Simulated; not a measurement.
`O=C(O)O[SiH3]` + H₂S → `O=C(S)O[SiH3]` + H₂O at 600 K and 1 bar (substitution at a C–O bond).

Calculated with an electronic-structure code (gas phase, PBE0-D4/def2-TZVP geometries, no zero-point term in ΔE). CCSD(T)/CBS is the MP2 limit (def2-TZVPP, def2-QZVPP) plus CCSD(T) − MP2 in def2-TZVPP, frozen cores. This one scheme is used for every species. One conformer a species, not always the lowest.

```
        species  CCSD(T)/CBS energy (Eh)  H − E (kJ/mol)  S (J/(mol·K))
`O=C(O)O[SiH3]`               -555.10886           198.6          401.7
            H₂S               -398.97279            60.8          230.9
`O=C(S)O[SiH3]`               -877.69448           186.8          424.1
            H₂O                -76.37941            76.8          212.8
```

H − E and S are ideal-gas, rigid-rotor, harmonic terms from PBE0-D4/def2-TZVP, for one conformer and one mirror image of each species. 1 Eh = 2625.50 kJ/mol, R = 8.31446 J/(mol·K).

By hand: ΔE, ΔH, ΔS and ΔG.

ΔE = (-877.69448) + (-76.37941) − (-555.10886) − (-398.97279) = 0.00776 Eh = 20.4 kJ/mol. Δ(H − E) = 186.8 + 76.8 − 198.6 − 60.8 = 4.2, so ΔH = 24.6 kJ/mol. ΔS = 424.1 + 212.8 − 401.7 − 230.9 = 4.3 J/(mol·K). ΔG = 24.6 − 600 × (4.3)/1000 = 22.0 kJ/mol.

By hand: the equilibrium constant, and the temperature at which ΔG would vanish if ΔH and ΔS stayed fixed.

log₁₀ K = −ΔG/(RT ln 10) = -1.9. ΔG = 0 at ΔH/ΔS = 5721 K, far beyond where these terms or the molecules hold.

The number of gas molecules stays the same, so ΔS is small and ΔH decides. A doubt of 5 kJ/mol in ΔE shifts log₁₀ K by 0.4 here. Other conformers and mirror images would add mixing entropy, several J/(mol·K) or more a flexible species. These are equilibria of isolated gas molecules and say nothing of rates. Largest T1 diagnostic: 0.015 (customary marks: 0.02 for closed shells, 0.045 for open ones).

Wall times of runs on species here (3 to 9 atoms): PBE0-D4/def2-TZVPP single point (4 runs), 0.2 to 4 s each; PBE0-D4/def2-TZVP relaxation (4 runs), 0.6 to 40 s each; MP2/def2-QZVPP single point (2 runs), 14 to 26 s each; PBE0-D4/def2-TZVP vibrational analysis (4 runs), 0.8 s to 2.8 min each. They ran on 2 to 4 threads of Arm Neoverse V1 or Arm Neoverse V2 (where recorded). Some hosts were shared, so the times are rough. The program was a development build.
